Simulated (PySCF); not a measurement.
**What settings do to a single point of Au2O(H2O)2**

The sound run of Au2O(H2O)2 (singlet) uses PySCF 2.14.0, RKS TPSS, Au def2-SVP with ECP60, O def2-SVP, H def2-SVP; non-relativistic Hamiltonian with scalar-relativistic core potentials where named; density fitting; no spin-orbit coupling, grid (50, 194), threshold 1e-8 Eh and 55 cycles, at the relaxed geometry:

```xyz
9

Au    0.0000   -0.0706    1.9131
Au    0.0000    0.0706   -1.9131
O     0.0000    0.0000    0.0000
O     0.0000   -0.1781    4.0577
H     0.7766    0.3142    4.3886
H    -0.7766    0.3142    4.3886
O     0.0000    0.1781   -4.0577
H     0.7766   -0.3142   -4.3886
H    -0.7766   -0.3142   -4.3886
```

There Au1 has a Mulliken charge of 0.06 e and the dipole about the centre of mass is 0.00 D. Each run below changes one thing and starts from free metal ions and neutral atoms unless it says otherwise; with 55 cycles, smearing, a level shift and second-order steps follow where DIIS fails, and their cycles count. Energy shifts count from the sound run.

```csv
change,outcome,cycles,energy shift (eV),largest force component (eV/Å),charge on Au1 (e),dipole about the centre of mass (D)
cycle limit 3,not converged,3,–,–,–,–
```

One further run converged with energy shift (eV) 0.47, largest force component (eV/Å) 1.79, charge on Au1 (e) 0.07, dipole about the centre of mass (D) 0.00. Which change was it?
A. grid (10, 14)
B. start from a density of up to 30 smeared cycles (not counted)
C. all coordinates × 1.05

C.

And the other changes listed?


```json
{"change": "start from a density of up to 30 smeared cycles (not counted)", "outcome": "converged", "cycles": "9", "energy shift (eV)": "0.0000", "largest force component (eV/Å)": "0.00", "charge on Au1 (e)": "0.06", "dipole about the centre of mass (D)": "0.00"}
{"change": "grid (10, 14)", "outcome": "converged", "cycles": "13", "energy shift (eV)": "4.18", "largest force component (eV/Å)": "46.99", "charge on Au1 (e)": "-0.03", "dipole about the centre of mass (D)": "0.00"}
```

Unsound on purpose, so not properties of the compound: grid (10, 14).

Forces carry noise of the integration grid, about 0.01 to 0.03 eV/Å.

No frequency check is given that shows the relaxed geometry to be a minimum.

Timing: 6 timed runs behind this (inputs of 9 atoms; 1 unconverged or failed) lasted 2.2 s to 1.7 min of wall time each (median 9.6 s), on 2 threads of Arm Neoverse V1. The hosts were shared with other jobs.
